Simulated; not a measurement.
# Molecular dynamics of CH$_{7}$BClNO

input.yaml

```yaml
crystal:
  periodic: [false, false, false]
  atoms:
    - { symbol: B, position_ang: [0.013368, -0.037389, 0.199284] }
    - { symbol: "N", position_ang: [-0.055606, 0.166479, 1.720884] }
    - { symbol: H, position_ang: [-0.935238, -0.071129, 2.177727] }
    - { symbol: H, position_ang: [0.743552, -0.217688, 2.227429] }
    - { symbol: O, position_ang: [1.237539, -0.490299, -0.173512] }
    - { symbol: H, position_ang: [1.345423, -0.537078, -1.131099] }
    - { symbol: C, position_ang: [-1.316112, -0.097624, -0.624292] }
    - { symbol: H, position_ang: [-1.747516, -1.115174, -0.566641] }
    - { symbol: H, position_ang: [-2.06426, 0.616892, -0.25235] }
    - { symbol: H, position_ang: [-1.149332, 0.127758, -1.688739] }
    - { symbol: Cl, position_ang: [0.254042, 2.568827, 0.410626] }
    - { symbol: H, position_ang: [0.061739, 1.321027, 1.566182] }
basis:
  gaussian: { orbitals: def2-SVP }
hamiltonian:
  xc: r2scan
md:
  timestep: 0.5
  n_steps: 200
  ensemble: nve
  temperature: 300.0
  initial_velocities: maxwell_boltzmann
  seed: 5376
```

Launched with:

```bash
$ dft run input.yaml --threads 4 --pin off --max-ram 5120MiB --backend cpu --events-out ev --progress --plain --runs-dir out
```

It starts at the highest image of a converged band, a first-order saddle point between two minima.

Output, in part (one step line in 3, the closing report, with atoms numbered from 0):

```
md step     0: t =     0.00 fs  T =   300.0 K  F+E_penalty+E_count = -17878.36909904 eV  E_kin = 0.387780 eV  conserved = -17877.98131905 eV  (29 SCF iters)
md step     3: t =     1.50 fs  T =   249.9 K  F+E_penalty+E_count = -17878.30337911 eV  E_kin = 0.323069 eV  conserved = -17877.98031028 eV  (32 SCF iters)
md step     6: t =     3.00 fs  T =   187.2 K  F+E_penalty+E_count = -17878.22183462 eV  E_kin = 0.242022 eV  conserved = -17877.97981215 eV  (32 SCF iters)
md step     9: t =     4.50 fs  T =   163.4 K  F+E_penalty+E_count = -17878.19166534 eV  E_kin = 0.211202 eV  conserved = -17877.98046305 eV  (31 SCF iters)
md step    12: t =     6.00 fs  T =   131.2 K  F+E_penalty+E_count = -17878.14965064 eV  E_kin = 0.169610 eV  conserved = -17877.98004057 eV  (32 SCF iters)
md step    15: t =     7.50 fs  T =   123.7 K  F+E_penalty+E_count = -17878.13956885 eV  E_kin = 0.159908 eV  conserved = -17877.97966111 eV  (33 SCF iters)
md step    18: t =     9.00 fs  T =   171.7 K  F+E_penalty+E_count = -17878.20235283 eV  E_kin = 0.221955 eV  conserved = -17877.98039748 eV  (31 SCF iters)
md step    21: t =    10.50 fs  T =   212.7 K  F+E_penalty+E_count = -17878.25553714 eV  E_kin = 0.274893 eV  conserved = -17877.98064438 eV  (31 SCF iters)
md step    24: t =    12.00 fs  T =   220.5 K  F+E_penalty+E_count = -17878.26530662 eV  E_kin = 0.284996 eV  conserved = -17877.98031056 eV  (32 SCF iters)
md step    27: t =    13.50 fs  T =   219.4 K  F+E_penalty+E_count = -17878.26398910 eV  E_kin = 0.283563 eV  conserved = -17877.98042659 eV  (31 SCF iters)
md step    30: t =    15.00 fs  T =   205.3 K  F+E_penalty+E_count = -17878.24565106 eV  E_kin = 0.265354 eV  conserved = -17877.98029729 eV  (31 SCF iters)
md step    33: t =    16.50 fs  T =   189.2 K  F+E_penalty+E_count = -17878.22471806 eV  E_kin = 0.244519 eV  conserved = -17877.98019920 eV  (32 SCF iters)
md step    36: t =    18.00 fs  T =   183.1 K  F+E_penalty+E_count = -17878.21674792 eV  E_kin = 0.236626 eV  conserved = -17877.98012238 eV  (32 SCF iters)
md step    39: t =    19.50 fs  T =   198.3 K  F+E_penalty+E_count = -17878.23624941 eV  E_kin = 0.256347 eV  conserved = -17877.97990288 eV  (31 SCF iters)
md step    42: t =    21.00 fs  T =   250.0 K  F+E_penalty+E_count = -17878.30343972 eV  E_kin = 0.323100 eV  conserved = -17877.98033965 eV  (32 SCF iters)
md step    45: t =    22.50 fs  T =   293.5 K  F+E_penalty+E_count = -17878.36025688 eV  E_kin = 0.379361 eV  conserved = -17877.98089624 eV  (32 SCF iters)
md step    48: t =    24.00 fs  T =   285.0 K  F+E_penalty+E_count = -17878.34844417 eV  E_kin = 0.368327 eV  conserved = -17877.98011705 eV  (31 SCF iters)
md step    51: t =    25.50 fs  T =   287.4 K  F+E_penalty+E_count = -17878.35133101 eV  E_kin = 0.371460 eV  conserved = -17877.97987081 eV  (30 SCF iters)
md step    54: t =    27.00 fs  T =   324.2 K  F+E_penalty+E_count = -17878.39967201 eV  E_kin = 0.419058 eV  conserved = -17877.98061352 eV  (31 SCF iters)
md step    57: t =    28.50 fs  T =   333.6 K  F+E_penalty+E_count = -17878.41165732 eV  E_kin = 0.431158 eV  conserved = -17877.98049952 eV  (31 SCF iters)
md step    60: t =    30.00 fs  T =   336.1 K  F+E_penalty+E_count = -17878.41378568 eV  E_kin = 0.434379 eV  conserved = -17877.97940635 eV  (31 SCF iters)
md step    63: t =    31.50 fs  T =   411.2 K  F+E_penalty+E_count = -17878.51228177 eV  E_kin = 0.531549 eV  conserved = -17877.98073322 eV  (31 SCF iters)
md step    66: t =    33.00 fs  T =   456.6 K  F+E_penalty+E_count = -17878.57118472 eV  E_kin = 0.590169 eV  conserved = -17877.98101548 eV  (31 SCF iters)
md step    69: t =    34.50 fs  T =   445.3 K  F+E_penalty+E_count = -17878.55527389 eV  E_kin = 0.575581 eV  conserved = -17877.97969300 eV  (32 SCF iters)
md step    72: t =    36.00 fs  T =   485.8 K  F+E_penalty+E_count = -17878.60804855 eV  E_kin = 0.627890 eV  conserved = -17877.98015888 eV  (32 SCF iters)
md step    75: t =    37.50 fs  T =   541.8 K  F+E_penalty+E_count = -17878.68140462 eV  E_kin = 0.700286 eV  conserved = -17877.98111864 eV  (31 SCF iters)
md step    78: t =    39.00 fs  T =   538.8 K  F+E_penalty+E_count = -17878.67642349 eV  E_kin = 0.696404 eV  conserved = -17877.98001907 eV  (30 SCF iters)
md step    81: t =    40.50 fs  T =   562.4 K  F+E_penalty+E_count = -17878.70710920 eV  E_kin = 0.726964 eV  conserved = -17877.98014482 eV  (30 SCF iters)
md step    84: t =    42.00 fs  T =   601.5 K  F+E_penalty+E_count = -17878.75886876 eV  E_kin = 0.777497 eV  conserved = -17877.98137151 eV  (30 SCF iters)
md step    87: t =    43.50 fs  T =   557.6 K  F+E_penalty+E_count = -17878.70128877 eV  E_kin = 0.720794 eV  conserved = -17877.98049521 eV  (30 SCF iters)
md step    90: t =    45.00 fs  T =   504.2 K  F+E_penalty+E_count = -17878.63144837 eV  E_kin = 0.651681 eV  conserved = -17877.97976689 eV  (30 SCF iters)
md step    93: t =    46.50 fs  T =   506.1 K  F+E_penalty+E_count = -17878.63488392 eV  E_kin = 0.654190 eV  conserved = -17877.98069406 eV  (31 SCF iters)
md step    96: t =    48.00 fs  T =   491.0 K  F+E_penalty+E_count = -17878.61522756 eV  E_kin = 0.634695 eV  conserved = -17877.98053287 eV  (29 SCF iters)
md step    99: t =    49.50 fs  T =   472.2 K  F+E_penalty+E_count = -17878.59003928 eV  E_kin = 0.610314 eV  conserved = -17877.97972546 eV  (30 SCF iters)
md step   102: t =    51.00 fs  T =   503.1 K  F+E_penalty+E_count = -17878.63123000 eV  E_kin = 0.650295 eV  conserved = -17877.98093537 eV  (30 SCF iters)
md step   105: t =    52.50 fs  T =   497.9 K  F+E_penalty+E_count = -17878.62433969 eV  E_kin = 0.643609 eV  conserved = -17877.98073033 eV  (31 SCF iters)
md step   108: t =    54.00 fs  T =   462.1 K  F+E_penalty+E_count = -17878.57766926 eV  E_kin = 0.597285 eV  conserved = -17877.98038376 eV  (30 SCF iters)
md step   111: t =    55.50 fs  T =   430.5 K  F+E_penalty+E_count = -17878.53700000 eV  E_kin = 0.556402 eV  conserved = -17877.98059802 eV  (30 SCF iters)
md step   114: t =    57.00 fs  T =   382.0 K  F+E_penalty+E_count = -17878.47454974 eV  E_kin = 0.493815 eV  conserved = -17877.98073498 eV  (30 SCF iters)
md step   117: t =    58.50 fs  T =   317.4 K  F+E_penalty+E_count = -17878.38996496 eV  E_kin = 0.410264 eV  conserved = -17877.97970088 eV  (30 SCF iters)
md step   120: t =    60.00 fs  T =   314.3 K  F+E_penalty+E_count = -17878.38647776 eV  E_kin = 0.406229 eV  conserved = -17877.98024851 eV  (30 SCF iters)
md step   123: t =    61.50 fs  T =   338.3 K  F+E_penalty+E_count = -17878.41768041 eV  E_kin = 0.437285 eV  conserved = -17877.98039529 eV  (30 SCF iters)
md step   126: t =    63.00 fs  T =   368.9 K  F+E_penalty+E_count = -17878.45692997 eV  E_kin = 0.476875 eV  conserved = -17877.98005498 eV  (30 SCF iters)
md step   129: t =    64.50 fs  T =   427.9 K  F+E_penalty+E_count = -17878.53370538 eV  E_kin = 0.553058 eV  conserved = -17877.98064706 eV  (30 SCF iters)
md step   132: t =    66.00 fs  T =   465.5 K  F+E_penalty+E_count = -17878.58253953 eV  E_kin = 0.601645 eV  conserved = -17877.98089503 eV  (30 SCF iters)
md step   135: t =    67.50 fs  T =   460.5 K  F+E_penalty+E_count = -17878.57551355 eV  E_kin = 0.595194 eV  conserved = -17877.98031911 eV  (30 SCF iters)
md step   138: t =    69.00 fs  T =   459.2 K  F+E_penalty+E_count = -17878.57410302 eV  E_kin = 0.593585 eV  conserved = -17877.98051770 eV  (28 SCF iters)
md step   141: t =    70.50 fs  T =   446.8 K  F+E_penalty+E_count = -17878.55828395 eV  E_kin = 0.577496 eV  conserved = -17877.98078845 eV  (30 SCF iters)
md step   144: t =    72.00 fs  T =   407.4 K  F+E_penalty+E_count = -17878.50666560 eV  E_kin = 0.526654 eV  conserved = -17877.98001187 eV  (31 SCF iters)
md step   147: t =    73.50 fs  T =   402.1 K  F+E_penalty+E_count = -17878.50002535 eV  E_kin = 0.519810 eV  conserved = -17877.98021547 eV  (32 SCF iters)
md step   150: t =    75.00 fs  T =   415.1 K  F+E_penalty+E_count = -17878.51736245 eV  E_kin = 0.536547 eV  conserved = -17877.98081510 eV  (31 SCF iters)
md step   153: t =    76.50 fs  T =   394.4 K  F+E_penalty+E_count = -17878.49013471 eV  E_kin = 0.509742 eV  conserved = -17877.98039258 eV  (32 SCF iters)
md step   156: t =    78.00 fs  T =   376.4 K  F+E_penalty+E_count = -17878.46652698 eV  E_kin = 0.486470 eV  conserved = -17877.98005681 eV  (31 SCF iters)
md step   159: t =    79.50 fs  T =   383.1 K  F+E_penalty+E_count = -17878.47609159 eV  E_kin = 0.495250 eV  conserved = -17877.98084165 eV  (32 SCF iters)
md step   162: t =    81.00 fs  T =   361.6 K  F+E_penalty+E_count = -17878.44766066 eV  E_kin = 0.467424 eV  conserved = -17877.98023673 eV  (31 SCF iters)
md step   165: t =    82.50 fs  T =   349.4 K  F+E_penalty+E_count = -17878.43181945 eV  E_kin = 0.451632 eV  conserved = -17877.98018778 eV  (31 SCF iters)
md step   168: t =    84.00 fs  T =   360.0 K  F+E_penalty+E_count = -17878.44562201 eV  E_kin = 0.465272 eV  conserved = -17877.98034991 eV  (32 SCF iters)
md step   171: t =    85.50 fs  T =   374.3 K  F+E_penalty+E_count = -17878.46436213 eV  E_kin = 0.483782 eV  conserved = -17877.98058045 eV  (32 SCF iters)
md step   174: t =    87.00 fs  T =   377.5 K  F+E_penalty+E_count = -17878.46820268 eV  E_kin = 0.487910 eV  conserved = -17877.98029270 eV  (32 SCF iters)
md step   177: t =    88.50 fs  T =   389.9 K  F+E_penalty+E_count = -17878.48442362 eV  E_kin = 0.503934 eV  conserved = -17877.98049011 eV  (31 SCF iters)
md step   180: t =    90.00 fs  T =   403.2 K  F+E_penalty+E_count = -17878.50148623 eV  E_kin = 0.521119 eV  conserved = -17877.98036748 eV  (32 SCF iters)
md step   183: t =    91.50 fs  T =   422.3 K  F+E_penalty+E_count = -17878.52627886 eV  E_kin = 0.545814 eV  conserved = -17877.98046451 eV  (32 SCF iters)
md step   186: t =    93.00 fs  T =   440.3 K  F+E_penalty+E_count = -17878.54967190 eV  E_kin = 0.569151 eV  conserved = -17877.98052048 eV  (30 SCF iters)
md step   189: t =    94.50 fs  T =   447.1 K  F+E_penalty+E_count = -17878.55844256 eV  E_kin = 0.577958 eV  conserved = -17877.98048465 eV  (30 SCF iters)
md step   192: t =    96.00 fs  T =   442.9 K  F+E_penalty+E_count = -17878.55304555 eV  E_kin = 0.572453 eV  conserved = -17877.98059211 eV  (31 SCF iters)
md step   195: t =    97.50 fs  T =   415.9 K  F+E_penalty+E_count = -17878.51824320 eV  E_kin = 0.537540 eV  conserved = -17877.98070273 eV  (30 SCF iters)
md step   198: t =    99.00 fs  T =   370.3 K  F+E_penalty+E_count = -17878.45853229 eV  E_kin = 0.478668 eV  conserved = -17877.97986418 eV  (31 SCF iters)
md step   200: t =   100.00 fs  T =   365.9 K  F+E_penalty+E_count = -17878.45289365 eV  E_kin = 0.473005 eV  conserved = -17877.97988860 eV  (29 SCF iters)
Total energy: -17878.45290262 eV, -657.0210257205 hartree
Atom 0 at     0.036244     0.386274     0.198929 Å, force     1.985226     0.504995     0.190289 eV/Å
Atom 1 at    -0.182020    -0.061020     1.899636 Å, force    -1.207843    -1.723134    -2.670095 eV/Å
Atom 2 at     0.144094    -1.038521     1.932749 Å, force     0.063613     0.353573     0.028769 eV/Å
Atom 3 at     0.393637     0.489155     2.480306 Å, force     0.601758     1.155036     1.176839 eV/Å
Atom 4 at     1.279992    -0.329031    -0.118970 Å, force    -1.531358     1.033131     0.375008 eV/Å
Atom 5 at     1.746048     0.209083    -0.773183 Å, force     0.053284    -0.128431     0.035855 eV/Å
Atom 6 at    -1.344647     0.129105    -0.500060 Å, force    -0.063373    -1.212065     2.175147 eV/Å
Atom 7 at    -1.597260    -0.940504    -0.291638 Å, force    -0.074378     0.203559    -0.528551 eV/Å
Atom 8 at    -2.020105     0.702199     0.157231 Å, force    -0.501841     0.209681    -0.632975 eV/Å
Atom 9 at    -1.444633     0.363278    -1.540599 Å, force    -0.108835     0.293015    -0.799336 eV/Å
Atom 10 at     0.293999     2.392105     0.224122 Å, force     0.101658    -1.195896     0.251584 eV/Å
Atom 11 at    -1.195141    -0.088452     2.100652 Å, force     0.682089     0.506535     0.397466 eV/Å
Dipole moment:    -0.232291    -0.664077     0.783174 e Å
```

The run went to its last step. The conserved energy stayed within 0.16 meV per atom of its start (net change 0.12 meV per atom), so the integration is sound. The kinetic energy rose, since the run started high on the potential surface and went downhill. A run of 0.1 ps of so small a system gives no equilibrium averages. The orbitals stay closed-shell, which can raise the energy where a bond breaks towards radicals; this wasn't checked here.

Between its relaxed ends the band would form B1–Cl11, N2–H12 and break Cl11–H12. These pairs go: B1–Cl11 2.63 → 2.02 Å, N2–H12 1.17 → 1.03 Å, Cl11–H12 1.71 → 3.45 Å. In the last frame they stand as after the step (other bonds may differ from the relaxed reactants and products). It ends as one piece, CH7BClNO. Pairs count as bonded within 1.25 times the sum of covalent radii (0.12 Å more for H–H).

Last frame:

```xyz
12
Properties=species:S:1:pos:R:3
B 0.036 0.386 0.199
N -0.182 -0.061 1.900
H 0.144 -1.038 1.933
H 0.394 0.489 2.480
O 1.280 -0.329 -0.119
H 1.746 0.209 -0.773
C -1.345 0.129 -0.500
H -1.597 -0.941 -0.292
H -2.020 0.702 0.157
H -1.445 0.363 -1.541
Cl 0.294 2.392 0.224
H -1.195 -0.088 2.101
```

The run took 5.9 min on 4 threads of Arm Neoverse V2, with other jobs on the host, peak memory 0.17 GiB.
